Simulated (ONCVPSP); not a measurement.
Building the ONCV potential for In (PBE, fully relativistic).

* Element: indium
* Generator: ONCVPSP 4.0.1
* Type: optimised norm-conserving Vanderbilt (ONCV)
* Functional: PBE
* Relativity: fully relativistic
* Frozen core: [Kr] 4d10
* Valence charge: 3
* Reference configuration: 5s2 (charge +1)
* Partial waves: 5s: rc 1.80 bohr, ncon 4, nbas 8, qcut 3.5 1/bohr, 2 projectors, debl 2.9 Ha; p scattering state at 0.04 Ha: rc 1.70 bohr, ncon 4, nbas 8, qcut 5.6 1/bohr, 3 projectors, debl 0.3 Ha; d scattering state at 0.1 Ha: rc 1.40 bohr, ncon 5, nbas 9, qcut 6.2 1/bohr, local
* Local potential: the d channel
* Core correction: Teter function, fcfact 3, rcfact 1

Open shells are filled in proportion to 2j + 1.

All-electron outer shells of the reference configuration (PBE, scalar-relativistic, ld1.x):

```json
{"shell": "4d", "level (eV)": "-26.07", "outermost node (bohr)": "0.40", "outermost maximum (bohr)": "0.94"}
{"shell": "5s", "level (eV)": "-14.92", "outermost node (bohr)": "1.02", "outermost maximum (bohr)": "2.11"}
```

(1) Does this generation succeed?

Results:

(1) No. ONCVPSP 4.0.1 stopped with "ERROR pspot: first pseudo wave function has node, program will stop": the optimised pseudo-wave of the first projector has a node, so the radial equation cannot be inverted for a potential. It happened in the s channel.

Timing: the ONCVPSP run behind this lasted 0.28 s of wall time on one thread (processor not recorded).
